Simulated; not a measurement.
Ac3+, 86 electrons, occupied as [Rn].

All-electron calculation, scalar-relativistic Kohn-Sham, BLYP, spin-polarised, spherical densities, finite nucleus; Fermi nuclear charge, rms radius 5.6697 fm. Program: a radial shooting solver on a logarithmic mesh with Libxc functionals.

Energy parts (eV):
part                       energy
total                  -699098.79
kinetic                 810670.50
electron-nucleus      -1757903.22
Hartree                 260249.00
exchange-correlation    -12115.07

Orbitals (lengths in bohr, moments of r in powers of bohr):
orbital  occ.  eigenvalue (eV)   <1/r>      <r^2>
1s          2        -107020.6   115.7  0.0002873
2s          2        -19777.43   27.25   0.004311
2p          6        -16622.76   23.16   0.003790
3s          2        -4948.359   10.07    0.02761
3p          6        -4064.398   8.909    0.02926
3d         10        -3255.419   8.297    0.02431
4s          2        -1245.567   4.381     0.1287
4p          6        -956.2873   3.884     0.1492
4d         10        -651.0138   3.507     0.1639
4f         14        -322.5574   3.154     0.1688
5s          2        -284.2102   1.944     0.5698
5p          6        -196.8156   1.680     0.7262
5d         10        -101.7657   1.372      1.048
6s          2         -61.9246  0.8245      2.812
6p          6         -41.0284  0.6671      4.155
6d          0         -20.9090  0.4564      8.584
5f          0         -20.7548  0.7775      3.562
7s          0         -20.6172  0.3642      13.48

The highest occupied level is 6p at -41.028 eV. The density falls to 0.001 e/bohr^3 at r = 3.70 bohr. Summed over all electrons, <r^2> = 52.19 bohr^2, which gives a Langevin (diamagnetic) susceptibility term of -41.3 x 10^-6 cm^3/mol.

Cost: the run behind this took 0.33 s of wall time on one thread (processor not recorded).
